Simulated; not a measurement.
`C[SiH]1[SiH2]B1[SiH3]` + `[NH2][Al]([F])[Cl]` → `[F][Al]([SiH3])[Cl]` + `C[SiH]1[SiH2]B1N`  (redistribution)

Program: an electronic-structure code. Geometries: PBE0-D4/def2-TZVP. ΔE: electronic, gas phase. CBS: MP2 limit from def2 TZ/QZ plus the TZ coupled-cluster correction, frozen cores. DFT in def2-TZVPP. B3LYP here is the variant with VWN-RPA as its local correlation; programs differ in this. One conformer a species, not always the lowest.

```
             level  ΔE (kJ/mol)  difference from CCSD(T)/CBS
            PBE-D4        -12.3                        -21.7
         r2SCAN-D4          0.7                         -8.7
           PBE0-D4        -10.9                        -20.3
           ωB97X-V        -13.6                        -23.0
           ωB97M-V          4.5                         -4.9
             B3LYP         -9.7                        -19.1
     HF/def2-TZVPP        -16.2                        -25.6
    MP2/def2-TZVPP         28.5                         19.1
SCS-MP2/def2-TZVPP         20.0                         10.6
   CCSD/def2-TZVPP          3.4                         -6.0
CCSD(T)/def2-TZVPP          8.8                         -0.6
     HF/def2-QZVPP        -15.2                        -24.6
    MP2/def2-QZVPP         29.1                         19.7
SCS-MP2/def2-QZVPP         20.2                         10.8
      HF/CBS(def2)        -15.0                        -24.4
     MP2/CBS(def2)         29.0                         19.6
       CCSD(T)/CBS          9.4                            0
```

Largest T1 diagnostic among the species: 0.015.

In def2-TZVPP, CCSD(T) changes the Hartree–Fock value by +25.1 kJ/mol (the triples alone add +5.4 kJ/mol) and MP2 changes it by +44.7 kJ/mol. The D4 term adds +9.0 kJ/mol with B3LYP and +4.6 kJ/mol with PBE0; it sums over pairs of atoms, weighted by their polarisabilities, and B3LYP, whose exchange is more repulsive, gets the larger term.

CCSD(T)/CBS has its own doubt, a few kJ/mol and more with outer-core shells, so smaller differences from it don't rank the levels.

Wall-clock times of runs on species here (6 to 14 atoms): PBE-D4/def2-TZVPP single point (4 runs), 1.9 to 3.6 s each; r2SCAN-D4/def2-TZVPP single point (4 runs), 3.1 to 7 s each; wB97X-V/def2-TZVPP single point (4 runs), 6 to 15 s each; wB97M-V/def2-TZVPP single point (4 runs), 8.5 to 18 s each; PBE0-D4/def2-TZVP relaxation (4 runs), 14 to 54 s each; CCSD(T)/def2-TZVPP single point (4 runs), 23 s to 12 min each. They ran on 2 to 4 threads of Arm Neoverse V1 or Arm Neoverse V2 (where recorded). Some hosts were shared, so the times are rough. The program was a development build.
